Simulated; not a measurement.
Born–Oppenheimer molecular dynamics of ClH₃Sn (5 atoms, charge 0, multiplicity 1). It goes on from the last frame of an earlier run, with new velocities.

Level of theory: RKS B3LYP/def2-SVP.

* ensemble: NVT, Langevin thermostat
* time step: 1 fs
* steps asked: 150
* set temperature: 2000 K
* friction: 0.01 /fs
* seed: 875433

Frames 5 fs apart, positions in Å, forces in eV/Å.

Velocities at 10 fs (Å/ps):

```
Sn 1.36 1.17 1.74
Cl -2.36 0.37 -1.59
H 51.87 29.01 9.44
H -39.67 -43.83 -47.22
H 17.26 30.17 -7.27
```

```xyz
5
Properties=species:S:1:pos:R:3:forces:R:3 time_fs=10 energy_less_start_eV=0.562 T=940
Sn 0.136 -0.001 -0.234 -1.70 1.68 -0.76
Cl 0.133 -0.280 2.160 -0.04 0.36 -0.57
H 1.643 0.319 -0.848 0.87 0.19 0.04
H -1.130 1.097 -1.311 1.25 -0.51 1.59
H -0.580 -1.327 -0.828 -0.38 -1.72 -0.30
5
Properties=species:S:1:pos:R:3:forces:R:3 time_fs=15 energy_less_start_eV=0.643 T=851
Sn 0.142 0.005 -0.225 0.01 1.13 -1.71
Cl 0.118 -0.279 2.147 -0.08 0.34 -0.28
H 1.878 0.454 -0.764 -1.50 -0.38 0.57
H -1.218 0.880 -1.303 1.28 0.09 1.44
H -0.585 -1.374 -0.821 0.29 -1.18 -0.03
5
Properties=species:S:1:pos:R:3:forces:R:3 time_fs=20 energy_less_start_eV=0.257 T=1037
Sn 0.151 0.014 -0.218 1.35 -2.26 -0.10
Cl 0.098 -0.269 2.121 -0.13 0.32 0.32
H 1.833 0.493 -0.562 -0.90 -0.27 0.07
H -1.048 0.744 -1.001 -1.26 1.64 -0.48
H -0.519 -1.603 -0.706 0.93 0.58 0.19
5
Properties=species:S:1:pos:R:3:forces:R:3 time_fs=25 energy_less_start_eV=0.000 T=1311
Sn 0.160 0.017 -0.207 -1.53 -1.67 -0.16
Cl 0.095 -0.243 2.105 -0.20 0.24 1.02
H 1.704 0.440 -0.382 1.51 0.55 -0.55
H -1.102 0.956 -0.836 -0.07 0.39 0.01
H -0.258 -1.656 -0.549 0.30 0.49 -0.32
5
Properties=species:S:1:pos:R:3:forces:R:3 time_fs=30 energy_less_start_eV=0.273 T=832
Sn 0.165 0.021 -0.201 -0.16 2.06 -0.58
Cl 0.106 -0.204 2.102 -0.23 0.22 1.31
H 1.858 0.489 -0.383 -0.67 0.13 -0.31
H -1.208 1.244 -0.754 1.43 -1.29 0.43
H 0.071 -1.599 -0.429 -0.37 -1.12 -0.84
5
Properties=species:S:1:pos:R:3:forces:R:3 time_fs=35 energy_less_start_eV=0.118 T=1143
Sn 0.162 0.023 -0.190 1.58 0.16 -0.60
Cl 0.112 -0.156 2.118 -0.14 0.13 1.19
H 1.893 0.565 -0.513 -1.28 -0.11 0.02
H -1.070 1.218 -0.581 0.38 -0.67 -0.14
H 0.295 -1.700 -0.469 -0.53 0.49 -0.48
5
Properties=species:S:1:pos:R:3:forces:R:3 time_fs=40 energy_less_start_eV=0.186 T=1358
Sn 0.145 0.025 -0.170 2.33 -1.99 -0.36
Cl 0.118 -0.112 2.135 0.10 0.00 1.23
H 1.662 0.546 -0.753 0.28 0.32 0.08
H -0.909 1.154 -0.421 -2.06 1.54 -0.75
H 0.304 -1.637 -0.595 -0.65 0.13 -0.20
5
Properties=species:S:1:pos:R:3:forces:R:3 time_fs=45 energy_less_start_eV=0.296 T=1587
Sn 0.130 0.024 -0.149 -2.10 1.59 -0.16
Cl 0.127 -0.080 2.165 0.25 -0.13 0.84
H 1.405 0.582 -0.943 2.00 1.01 -0.50
H -1.085 1.366 -0.424 0.50 -1.24 0.06
H 0.173 -1.478 -0.812 -0.65 -1.24 -0.23
5
Properties=species:S:1:pos:R:3:forces:R:3 time_fs=50 energy_less_start_eV=0.411 T=1691
Sn 0.109 0.022 -0.126 -0.47 1.64 -3.06
Cl 0.151 -0.052 2.197 0.28 -0.25 0.53
H 1.486 0.860 -1.115 -0.75 -0.75 1.24
H -1.229 1.332 -0.445 0.95 -1.35 0.31
H -0.113 -1.507 -1.086 -0.01 0.71 0.98
5
Properties=species:S:1:pos:R:3:forces:R:3 time_fs=55 energy_less_start_eV=0.563 T=1719
Sn 0.089 0.010 -0.114 0.80 0.31 -2.68
Cl 0.181 -0.014 2.237 0.21 -0.31 0.08
H 1.443 1.025 -1.047 -0.82 -1.24 1.20
H -1.153 1.046 -0.476 -0.94 0.68 0.12
H -0.456 -1.389 -1.222 0.74 0.57 1.28
5
Properties=species:S:1:pos:R:3:forces:R:3 time_fs=60 energy_less_start_eV=0.337 T=1651
Sn 0.067 -0.007 -0.107 -0.61 0.15 -0.18
Cl 0.206 0.030 2.277 0.10 -0.44 -0.26
H 1.294 0.951 -0.702 0.91 -0.02 -0.14
H -1.245 0.945 -0.408 -1.06 1.00 0.11
H -0.599 -1.224 -1.134 0.66 -0.69 0.48
5
Properties=species:S:1:pos:R:3:forces:R:3 time_fs=65 energy_less_start_eV=0.590 T=1764
Sn 0.041 -0.016 -0.100 -2.59 2.66 1.42
Cl 0.236 0.070 2.318 -0.08 -0.56 -0.45
H 1.298 1.003 -0.340 1.04 0.28 -0.64
H -1.557 1.051 -0.301 1.50 -0.76 0.17
H -0.616 -1.234 -0.940 0.12 -1.61 -0.49
```

Of the whole run (150 fs, mean temperature of the second half 1916 K): A run of 0.15 ps of so small a system gives no equilibrium averages.

The run took 5.3 min on 1 thread of Arm Neoverse V1 (shared host), peak memory 0.11 GiB.
